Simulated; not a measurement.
Consider the substitution at a C–C bond: `CCC(C)N` + `[OH][GeH]([F])[F]` → `CC[O][GeH]([F])[F]` + `CCN`.

Calculated with an electronic-structure code (gas phase, PBE0-D4/def2-TZVP geometries, no zero-point term in ΔE). CCSD(T)/CBS adds triple-zeta CCSD(T) − MP2 to the extrapolated MP2 energy (def2 sets, frozen cores). DFT in def2-TZVPP. For Ge outer-core shells are correlated without core-valence functions, which leaves a few kJ/mol of doubt a bond. Scalar relativity is left out up to krypton. One conformer a species, not always the lowest.

| level | ΔE (kJ/mol) |
| --- | --- |
| B97M-V | 55.9 |
| HF/def2-SVP | 36.7 |
| CCSD(T)/def2-SVP | 54.0 |
| HF/def2-TZVPP | 41.3 |

Problem. What does CCSD(T)/CBS give? (Estimate.)

Solution. The program gave: +60.6 kJ/mol. The listed levels differ from it by -4.7, -23.9, -6.6, -19.3 kJ/mol.

Largest T1 diagnostic among the species: 0.012.

Leaving LDA and LC-ωPBE aside and taking each functional with its dispersion term where it has one, the values, not all of them listed here, spread over 12.4 kJ/mol, from BLYP-D4 to PBE-QIDH. LDA lies +12.1 kJ/mol from PBE without D4. At CCSD(T), def2-SVP lies −6.6 kJ/mol from the extrapolated value and def2-TZVPP −1.5 kJ/mol. The D4 term adds +5.2 kJ/mol with B3LYP and +2.8 kJ/mol with PBE0; it sums over pairs of atoms, weighted by their polarisabilities, and B3LYP, whose exchange is more repulsive, gets the larger term.

B3LYP here is the variant with VWN-RPA as its local correlation; programs differ in this.

CCSD(T)/CBS has its own doubt, a few kJ/mol and more with outer-core shells, so smaller differences from it don't rank the levels.

Wall times of runs on species here (6 to 16 atoms): BLYP-D4/def2-TZVPP single point (4 runs), 0.95 to 17 s each on 2 to 4 threads, plus one NVIDIA H100 GPU for one of the runs; PBE0-D4/def2-TZVP vibrational analysis (4 runs), 47 s to 4 min each on 2 to 4 threads, plus one NVIDIA H100 GPU for one of the runs. They ran on AMD EPYC 7R13 or Intel Xeon Platinum 8375C (where recorded). Some hosts and some GPUs were shared, and the program was a development build.
